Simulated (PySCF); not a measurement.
Ions at one geometry of [La(Cp)]2+

PySCF 2.14.0, RKS PBE0, La def2-SVP with ECP46, C def2-SVP, H def2-SVP; non-relativistic Hamiltonian with scalar-relativistic core potentials where named; density fitting; no spin-orbit coupling; singlets restricted, open shells unrestricted. The geometry is relaxed for charge +2, singlet, vacuum:

```xyz
11

La    0.0000    0.0000   -0.7439
C     1.2093    0.0000    1.6215
C     0.3737    1.1501    1.6215
C    -0.9783    0.7108    1.6215
C    -0.9783   -0.7108    1.6215
C     0.3737   -1.1501    1.6215
H     2.3027    0.0000    1.6795
H     0.7116    2.1900    1.6795
H    -1.8629    1.3535    1.6795
H    -1.8630   -1.3535    1.6795
H     0.7116   -2.1900    1.6795
```

Energies count from the relaxed state; an electron taken off or put on is at rest in vacuum. Charges and spins are Mulliken's.

| state | energy (eV) | spin squared | charge on La1 (e) | spin on La1 (e) | dipole about the centre of mass (D) |
| --- | --- | --- | --- | --- | --- |
| charge +2, singlet, vacuum | 0.00 | 0.00 | 1.58 | 0.00 | 3.88 |
| charge +1, doublet, vacuum | -10.18 | 0.75 | 1.01 | 0.95 | 4.85 |

Q: What does the state charge +3, doublet, vacuum give?

A: energy (eV) 18.70, spin squared 0.76, charge on La1 (e) 1.89, spin on La1 (e) 0.19, dipole about the centre of mass (D) 0.49.

With an electron taken off (doublet) the charges change, summed by element, by La +0.31 e, C +0.33 e, H +0.36 e. The vertical ionisation energy is 18.70 eV, against −ε(HOMO) = 16.69 eV of the relaxed state. The level lies 2.0 eV too high, as is usual for semilocal functionals and global hybrids, which keep a self-interaction error.

With an electron put on (doublet) the charges change, summed by element, by La -0.58 e, C -0.13 e, H -0.30 e. The vertical electron affinity is 10.18 eV, against −ε(LUMO) = 12.04 eV of the relaxed state.

Open shells may have lower solutions than those found.

Run times: 4 timed runs behind this (inputs of 11 atoms) took 8.2 to 85 s of wall time each, on 2 threads of Intel Xeon Platinum 8259CL (Skylake/Cascade Lake). The hosts were shared, so the times are rough.
